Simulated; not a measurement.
Isolated molecules relaxed with PBE0-D4/def2-TZVP; ΔE leaves out vibrations. CCSD(T)/CBS adds triple-zeta CCSD(T) − MP2 to the extrapolated MP2 energy (def2 sets, frozen cores). DFT in def2-TZVPP. One conformer a species, not always the lowest. Close contacts that the SMILES don't draw, and that count in the energies: H···Al 1.99 Å in `B[NH][AlH][Cl]`.

`BC(F)OC=O` + `[SiH3][NH][AlH][Cl]` → `B[NH][AlH][Cl]` + `O=COC(F)[SiH3]`  (redistribution)

`BC(F)OC=O`:

Z-matrix (Å, degrees):
```
C
F 1 1.373
O 1 1.414 2 107.6
B 1 1.567 2 114.6 3 125.4
H 1 1.105 2 106.6 3 -116.0
C 3 1.347 1 116.1 2 -85.7
H 4 1.191 1 119.8 2 20.0
H 4 1.192 1 118.2 2 -165.3
O 6 1.191 3 125.9 1 -4.2
H 6 1.098 3 108.8 1 176.7
```

`[SiH3][NH][AlH][Cl]`:

Z-matrix (Å, degrees):
```
Si
N 1 1.731
H 1 1.489 2 111.4
H 1 1.489 2 111.5 3 119.8
H 1 1.482 2 107.9 3 -120.1
Al 2 1.771 1 132.0 3 120.2
H 2 1.013 1 113.8 3 -59.8
Cl 6 2.093 2 118.8 1 -0.0
H 6 1.570 2 120.8 1 -180.0
```

`B[NH][AlH][Cl]`:

```xyz
8

B    -0.167   -0.913   -0.738
N    -0.205    0.454   -0.865
Al    0.050    0.672    0.914
Cl    2.005    1.031    1.599
H    -0.050   -1.262    0.462
H    -0.220   -1.788   -1.545
H    -0.271    0.944   -1.740
H    -1.142    0.861    1.913
```

`O=COC(F)[SiH3]`:

```xyz
11

O     0.709   -2.241   -1.323
C     1.410   -1.437   -0.795
O     1.006   -0.266   -0.254
C    -0.364    0.050   -0.371
F    -0.550    0.707   -1.567
Si   -0.848    1.194    1.081
H     2.495   -1.530   -0.656
H    -0.942   -0.877   -0.424
H    -2.272    1.571    0.909
H     0.022    2.393    1.057
H    -0.666    0.435    2.343
```

CCSD(T)/CBS gives -57.6 kJ/mol.

**Question.** Another level gave -54.3 kJ/mol. Which?
A. B2PLYP/def2-TZVPP
B. HF/def2-TZVPP
C. r2SCAN/def2-TZVPP
D. PBE/def2-TZVPP

**Answer.** A. B2PLYP -54.3, r2SCAN -64.3, HF/def2-TZVPP -26.8, PBE -71.5 kJ/mol.

Largest T1 diagnostic among the species: 0.015.

From PBE to PBE0 (25 % exact exchange), in def2-TZVPP and without D4, ΔE moves by +6.5 kJ/mol. In def2-TZVPP, CCSD(T) changes the Hartree–Fock value by −30.4 kJ/mol (the triples alone add −5.4 kJ/mol) and MP2 changes it by −28.7 kJ/mol.

CCSD(T)/CBS has its own doubt, a few kJ/mol and more with outer-core shells, so smaller differences from it don't rank the levels.

Wall times of runs on species here (8 to 11 atoms): PBE0-D4/def2-TZVPP single point (4 runs), 1.3 to 5.5 s each on 2 to 4 threads; PBE0-D4/def2-TZVP relaxation (4 runs), 15 to 67 s each on 2 to 4 threads; CCSD(T)/def2-TZVPP single point (4 runs), 17 s to 5.2 min each on 2 to 4 threads; PBE0-D4/def2-TZVP vibrational analysis (2 runs), 60 s to 3.2 min each on 2 threads. They ran on Arm Neoverse V1 or Intel Xeon 6975P-C. The hosts were shared, so the times are rough. The program was a development build.
